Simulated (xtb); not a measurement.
xtb input (GFN2-xTB):

```bash
xtb mol.xyz --gfn 2 --sp --chrg 1 --uhf 2
```
mol.xyz:
```
2

Hg    -0.00000000    -0.00000000    -1.03539580
I      0.00000000     0.00000000     1.56286159
```

Output:

```
-----------------------------------------------------------
     |                   =====================                   |
     |                           x T B                           |
     |                   =====================                   |
     |                         S. Grimme                         |
     |          Mulliken Center for Theoretical Chemistry        |
     |                    University of Bonn                     |
      -----------------------------------------------------------

   xtb is free software: you can redistribute it and/or modify it under
   the terms of the GNU Lesser General Public License as published by
   the Free Software Foundation, either version 3 of the License, or
   (at your option) any later version.

   xtb is distributed in the hope that it will be useful,
   but WITHOUT ANY WARRANTY; without even the implied warranty of
   MERCHANTABILITY or FITNESS FOR A PARTICULAR PURPOSE.  See the
   GNU Lesser General Public License for more details.

   Cite this work as:
   * C. Bannwarth, E. Caldeweyher, S. Ehlert, A. Hansen, P. Pracht,
     J. Seibert, S. Spicher, S. Grimme, WIREs Comput. Mol. Sci., 2020, 11,
     e01493. DOI: 10.1002/wcms.1493

   for GFN2-xTB:
   * C. Bannwarth, S. Ehlert and S. Grimme., J. Chem. Theory Comput., 2019,
     15, 1652-1671. DOI: 10.1021/acs.jctc.8b01176
   for GFN1-xTB:
   * S. Grimme, C. Bannwarth, P. Shushkov, J. Chem. Theory Comput., 2017,
     13, 1989-2009. DOI: 10.1021/acs.jctc.7b00118
   for GFN0-xTB:
   * P. Pracht, E. Caldeweyher, S. Ehlert, S. Grimme, ChemRxiv, 2019, preprint.
     DOI: 10.26434/chemrxiv.8326202.v1
   for GFN-FF:
   * S. Spicher and S. Grimme, Angew. Chem. Int. Ed., 2020, 59, 15665-15673.
     DOI: 10.1002/anie.202004239

   for ALPB and GBSA implicit solvation:
   * S. Ehlert, M. Stahn, S. Spicher, S. Grimme, J. Chem. Theory Comput.,
     2021, 17, 4250-4261. DOI: 10.1021/acs.jctc.1c00471

   for ddCOSMO and CPCM-X implicit solvation:
   * M. Stahn, S. Ehlert, S. Grimme, J. Phys. Chem. A,
     2023, XX, XXXX-XXXX. DOI: 10.1021/acs.jpca.3c04382

   for DFT-D4:
   * E. Caldeweyher, C. Bannwarth and S. Grimme, J. Chem. Phys., 2017,
     147, 034112. DOI: 10.1063/1.4993215
   * E. Caldeweyher, S. Ehlert, A. Hansen, H. Neugebauer, S. Spicher,
     C. Bannwarth and S. Grimme, J. Chem. Phys., 2019, 150, 154122.
     DOI: 10.1063/1.5090222
   * E. Caldeweyher, J.-M. Mewes, S. Ehlert and S. Grimme, Phys. Chem. Chem. Phys.
     2020, 22, 8499-8512. DOI: 10.1039/D0CP00502A

   for sTDA-xTB:
   * S. Grimme and C. Bannwarth, J. Chem. Phys., 2016, 145, 054103.
     DOI: 10.1063/1.4959605

   in the mass-spec context:
   * V. Asgeirsson, C. Bauer and S. Grimme, Chem. Sci., 2017, 8, 4879.
     DOI: 10.1039/c7sc00601b
   * J. Koopman and S. Grimme, ACS Omega 2019, 4, 12, 15120-15133.
     DOI: 10.1021/acsomega.9b02011

   for metadynamics refer to:
   * S. Grimme, J. Chem. Theory Comput., 2019, 155, 2847-2862
     DOI: 10.1021/acs.jctc.9b00143

   for SPH calculations refer to:
   * S. Spicher and S. Grimme, J. Chem. Theory Comput., 2021, 17, 1701-1714
     DOI: 10.1021/acs.jctc.0c01306

   for ONIOM refer to:
   * C. Plett, A. Katbashev, S. Ehlert, S. Grimme, M. Bursch,
     Phys. Chem. Chem. Phys., 2023, 25, 17860-17868. DOI: 10.1039/D3CP02178E

   for DIPRO refer to:
   * J. Kohn, N. Gildemeister, S. Grimme, D. Fazzi, A. Hansen,
     J. Chem. Phys., 2023, just accepted.

   for PTB refer to:
   * S. Grimme, M. Mueller, A. Hansen, J. Chem. Phys., 2023, 158, 124111.
     DOI: 10.1063/5.0137838

   with help from (in alphabetical order)
   P. Atkinson, C. Bannwarth, F. Bohle, G. Brandenburg, E. Caldeweyher
   M. Checinski, S. Dohm, S. Ehlert, S. Ehrlich, I. Gerasimov, C. Hölzer
   A. Katbashev, J. Kohn, J. Koopman, C. Lavigne, S. Lehtola, F. März, M. Müller,
   F. Musil, H. Neugebauer, J. Pisarek, C. Plett, P. Pracht, F. Pultar,
   J. Seibert, P. Shushkov, S. Spicher, M. Stahn, M. Steiner, T. Strunk,
   J. Stückrath, T. Rose, and J. Unsleber

   ID    Z sym.   atoms
    1   80 Hg     1
    2   53 I      2

           -------------------------------------------------
          |                Calculation Setup                |
           -------------------------------------------------

           -------------------------------------------------
          |                 G F N 2 - x T B                 |
           -------------------------------------------------

        Reference                      10.1021/acs.jctc.8b01176
      * Hamiltonian:
        H0-scaling (s, p, d)           1.850000    2.230000    2.230000
        zeta-weighting                 0.500000
      * Dispersion:
        s8                             2.700000
        a1                             0.520000
        a2                             5.000000
        s9                             5.000000
      * Repulsion:
        kExp                           1.500000    1.000000
        rExp                           1.000000
      * Coulomb:
        alpha                          2.000000
        third order                    shell-resolved
        anisotropic                    true
        a3                             3.000000
        a5                             4.000000
        cn-shift                       1.200000
        cn-exp                         4.000000
        max-rad                        5.000000

          ...................................................
          :                      SETUP                      :
          :.................................................:
          :  # basis functions                  14          :
          :  # atomic orbitals                  13          :
          :  # shells                            5          :
          :  # electrons                         8          :
          :  max. iterations                   250          :
          :  Hamiltonian                  GFN2-xTB          :
          :  restarted?                      false          :
          :  GBSA solvation                  false          :
          :  PC potential                    false          :
          :  electronic temp.          300.0000000     K    :
          :  accuracy                    1.0000000          :
          :  -> integral cutoff          0.2500000E+02      :
          :  -> integral neglect         0.1000000E-07      :
          :  -> SCF convergence          0.1000000E-05 Eh   :
          :  -> wf. convergence          0.1000000E-03 e    :
          :  Broyden damping             0.4000000          :
          :  net charge                          1          :
          :  unpaired electrons                  2          :
          ...................................................

 iter      E             dE          RMSdq      gap      omega  full diag
   1     -4.0066432 -0.400664E+01  0.122E+01    7.65       0.0  T
   2     -4.0491803 -0.425372E-01  0.723E+00    7.65       1.0  T
   3     -4.0508491 -0.166876E-02  0.397E+00    7.79       1.0  T
   4     -4.0509967 -0.147578E-03  0.797E-01    7.90       1.0  T
   5     -4.0509829  0.137872E-04  0.546E-01    7.90       1.0  T
   6     -4.0510181 -0.352047E-04  0.123E-01    7.89       1.0  T
   7     -4.0510195 -0.144365E-05  0.154E-02    7.89       4.6  T
   8     -4.0510196 -0.791571E-07  0.179E-02    7.89       4.0  T
   9     -4.0510197 -0.834215E-07  0.615E-04    7.89     115.0  T
  10     -4.0510197 -0.516307E-10  0.476E-04    7.89     148.5  T

   *** convergence criteria satisfied after 10 iterations ***

         #    Occupation            Energy/Eh            Energy/eV
      -------------------------------------------------------------
         1        2.0000           -1.0514248             -28.6107
         2        2.0000           -0.8048809             -21.9019
         3        1.5000           -0.7512851             -20.4435
         4        1.5000           -0.7512851             -20.4435
         5        1.0000           -0.6513591             -17.7244 (HOMO)
         6                         -0.3614815              -9.8364 (LUMO)
         7                         -0.3614815              -9.8364
         8                         -0.3357082              -9.1351
         9                         -0.3357082              -9.1351
        10                         -0.2708169              -7.3693
       ...                                ...                  ...
        13                          0.2657082               7.2303
      -------------------------------------------------------------
                  HL-Gap            0.2898776 Eh            7.8880 eV
             Fermi-level           -0.6288527 Eh          -17.1120 eV

 transition dipole moment (au) for excitation:           4           5
     X       Y       Z
  -0.1011   0.0003   0.0000  total (au/Debye):    0.101   0.257
 dE (eV)             :    2.719
 oscillator strength :  0.96356E-03

 SCC (total)                   0 d,  0 h,  0 min,  0.003 sec
 SCC setup                      ...        0 min,  0.000 sec (  3.793%)
 Dispersion                     ...        0 min,  0.000 sec (  1.361%)
 classical contributions        ...        0 min,  0.000 sec (  0.724%)
 integral evaluation            ...        0 min,  0.000 sec ( 14.725%)
 iterations                     ...        0 min,  0.001 sec ( 45.204%)
 molecular gradient             ...        0 min,  0.000 sec ( 12.024%)
 printout                       ...        0 min,  0.001 sec ( 21.780%)

         :::::::::::::::::::::::::::::::::::::::::::::::::::::
         ::                     SUMMARY                     ::
         :::::::::::::::::::::::::::::::::::::::::::::::::::::
         :: total energy              -4.045539719394 Eh    ::
         :: gradient norm              0.089912653233 Eh/a0 ::
         :: HOMO-LUMO gap              7.887970960527 eV    ::
         ::.................................................::
         :: SCC energy                -4.051019690087 Eh    ::
         :: -> isotropic ES            0.160211931125 Eh    ::
         :: -> anisotropic ES          0.001717927720 Eh    ::
         :: -> anisotropic XC         -0.001680701794 Eh    ::
         :: -> dispersion             -0.001065525704 Eh    ::
         :: repulsion energy           0.005479970692 Eh    ::
         :: add. restraining           0.000000000000 Eh    ::
         :: total charge               1.000000000000 e     ::
         :::::::::::::::::::::::::::::::::::::::::::::::::::::

           -------------------------------------------------
          |                Property Printout                |
           -------------------------------------------------

    * Orbital Energies and Occupations

         #    Occupation            Energy/Eh            Energy/eV
      -------------------------------------------------------------
         1        2.0000           -1.0514248             -28.6107
         2        2.0000           -0.8048809             -21.9019
         3        1.5000           -0.7512851             -20.4435
         4        1.5000           -0.7512851             -20.4435
         5        1.0000           -0.6513591             -17.7244 (HOMO)
         6                         -0.3614815              -9.8364 (LUMO)
         7                         -0.3614815              -9.8364
         8                         -0.3357082              -9.1351
         9                         -0.3357082              -9.1351
        10                         -0.2708169              -7.3693
        11                         -0.2619980              -7.1293
        12                         -0.2619980              -7.1293
        13                          0.2657082               7.2303
      -------------------------------------------------------------
                  HL-Gap            0.2898776 Eh            7.8880 eV
Note: The following floating-point exceptions are signalling: IEEE_DENORMAL
normal termination of xtb
             Fermi-level           -0.6288527 Eh          -17.1120 eV

     #   Z          covCN         q      C6AA      α(0)
     1  80 Hg       0.884     0.480   307.147    33.451
     2  53 I        0.884     0.520   336.054    31.646

 Mol. C6AA /au·bohr⁶  :       1283.638731
 Mol. C8AA /au·bohr⁸  :     123193.644414
 Mol. α(0) /au        :         65.096998

Wiberg/Mayer (AO) data.
largest (>0.10) Wiberg bond orders for each atom

 ---------------------------------------------------------------------------
     #   Z sym  total        # sym  WBO       # sym  WBO       # sym  WBO
 ---------------------------------------------------------------------------
     1  80 Hg   0.770 --     2 I    0.770
     2  53 I    0.770 --     1 Hg   0.770
 ---------------------------------------------------------------------------

Topologies differ in total number of bonds
Writing topology from bond orders to xtbtopo.mol

molecular dipole:
                 x           y           z       tot (Debye)
 q only:        0.000       0.000       0.595
   full:       -0.000       0.000       0.378       0.961
molecular quadrupole (traceless):
                xx          xy          yy          xz          yz          zz
 q only:       -3.186       0.000      -3.186       0.000       0.000       6.372
  q+dip:       -1.274       0.000      -1.274      -0.000       0.000       2.548
   full:       -0.739      -0.000      -0.739       0.000       0.000       1.479

           -------------------------------------------------
          | TOTAL ENERGY               -4.045539719394 Eh   |
          | GRADIENT NORM               0.089912653233 Eh/α |
          | HOMO-LUMO GAP               7.887970960527 eV   |
           -------------------------------------------------

------------------------------------------------------------------------
------------------------------------------------------------------------
 total:
 SCF:
```
